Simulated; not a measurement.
The gradient vanishes at this geometry of C2H4OSi2.

```xyz
9

O     -0.6436    -1.2736    -0.0277
C     -1.3680    -0.1278    -0.1349
Si    -0.5236     1.4251     0.1677
Si     1.4605     0.4288    -0.1274
C      0.7064    -1.1814     0.1064
H     -2.4262    -0.3535    -0.2743
H     -1.1673     2.6420    -0.4021
H      2.8118     0.6120     0.4729
H      1.1501    -2.1715     0.2193
```
Charge 0, spin multiplicity 1.

Question: Minimum or saddle, according to PBE/def2-TZVP, restricted?

Answer: Minimum. Harmonic wavenumbers (cm⁻¹): 203, 301, 386, 435, 487, 498, 560, 613, 665, 703, 706, 804 (the lowest ones). Another start of this set ends 317.2 kJ/mol lower at this level (bonds 1 C–C, 2 C–H, 2 C–Si, 2 H–Si, 2 O–Si; Cs).
